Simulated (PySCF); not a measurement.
Gas-phase reaction: 4 CF₃Br = 2 Br₂ + 2 CF₄ + C₂F₄

Computed with PySCF and rigid-rotor harmonic-oscillator thermochemistry at 1 bar. † marks an energy on the PBE0/def2-TZVP geometry and frequencies; other levels use their own. MP2 and CCSD(T) freeze the core. 6-31G* has spherical d functions here. All species are closed-shell singlets. B3LYP is the form with VWN-RPA correlation. Br: all electrons, no relativistic terms. MP2 isn't extrapolated to the basis-set limit; its ΔH°(298 K) is 138.3 kJ in def2-SVP and 167.5 kJ in def2-TZVPP. CCSD(T) isn't extrapolated to the basis-set limit; its ΔH°(298 K) is 112.2 kJ in def2-SVP and 139.6 kJ in def2-TZVPP. The harmonic model lacks anharmonicity and excited electronic states, which grow with temperature; levels with a mode under 35 cm⁻¹ are left out.

ΔH° and ΔS° at 298 K: B3LYP/6-31G* 112 kJ, 122 J/K; CCSD(T)/def2-TZVPP† 140 kJ, 121 J/K; M06-2X/def2-TZVP† 123 kJ, 121 J/K; MP2/def2-SVP† 138 kJ, 121 J/K; MP2/def2-TZVPP† 168 kJ, 121 J/K.

Question: With the heat capacities included, give log10 K (1 bar) at 600, 800, 1200, 1600, 2500 K from B3LYP/6-31G*, CCSD(T)/def2-TZVPP†, M06-2X/def2-TZVP†, MP2/def2-SVP†, MP2/def2-TZVPP†.

Answer: 
```tsv
T (K)	B3LYP/6-31G*	CCSD(T)/def2-TZVPP†	M06-2X/def2-TZVP†	MP2/def2-SVP†	MP2/def2-TZVPP†
600	-3.4	-5.9	-4.4	-5.8	-8.3
800	-1.1	-2.9	-1.8	-2.8	-4.7
1200	1.2	0.0	0.7	0.0	-1.2
1600	2.3	1.4	1.9	1.4	0.5
2500	3.5	2.8	3.2	2.9	2.2
```
